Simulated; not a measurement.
Start from `O=C[Se][Zn][Cl]` and change one atom or group to get `B[Se]C=O`.

PBE0-D4/def2-TZVP geometries, multiplicity 1. Each molecule was computed in one conformer, which needn't be the lowest. `O=C[Se][Zn][Cl]` holds a close contact that its SMILES doesn't draw: Zn···O 2.19 Å.

Scalar relativity is left out up to krypton. Spin–orbit coupling is left out; it splits and shifts lone-pair levels of the heavy atoms by tenths of an eV.

| property | `O=C[Se][Zn][Cl]` |
| --- | --- |
| HOMO energy (PBE0/def2-TZVPP) / eV | -7.87 |
| HOMO energy (PBE/def2-TZVPP) / eV | -6.79 |
| size of the dipole moment (PBE/def2-TZVPP) / D | 3.14 |
| HOMO energy (ωB97M-V/def2-TZVPP) / eV | -9.92 |
| LUMO energy (B3LYP/def2-TZVPP) / eV | -2.33 |
| size of the dipole moment (ωB97M-V/def2-TZVPP) / D | 3.27 |

(1) Give the same properties after the change, and the shifts. (Best estimate.)

## Answers

(1) The program gave:
```csv
property,`B[Se]C=O`,shift
HOMO energy (PBE0/def2-TZVPP) / eV,-7.94,-0.07
HOMO energy (PBE/def2-TZVPP) / eV,-6.60,0.19
size of the dipole moment (PBE/def2-TZVPP) / D,1.45,-1.69
HOMO energy (ωB97M-V/def2-TZVPP) / eV,-10.10,-0.18
LUMO energy (B3LYP/def2-TZVPP) / eV,-2.21,0.12
size of the dipole moment (ωB97M-V/def2-TZVPP) / D,1.85,-1.42
```

With PBE0 the HOMO falls by 0.07 eV and the LUMO rises by 0.09 eV, so the gap widens by about 0.16 eV. PBE moves the HOMO by 0.19 eV and ωB97M-V by -0.18 eV. The zero-point energy changes by 49.8 kJ/mol with +3 modes. Dipoles are sizes alone; their direction can turn.

Positive LUMOs are unbound, so they and the gaps depend on the basis.

B3LYP here is the variant with VWN-RPA as its local correlation; programs differ in this.

Wall times of runs on species here (6 to 7 atoms): PBE0-D4/def2-TZVPP single point (2 runs), 4.1 to 5.5 s each; B97M-V/def2-TZVPP single point (2 runs), 14 to 15 s each; wB97M-V/def2-TZVPP single point (2 runs), 15 to 18 s each; PBE0-D4/def2-TZVP relaxation (2 runs), 52 to 76 s each; PBE0-D4/def2-TZVP vibrational analysis (2 runs), 2.1 to 2.6 min each. They ran on 2 to 4 threads of Arm Neoverse V1. The hosts were shared with other jobs. The program was a development build.
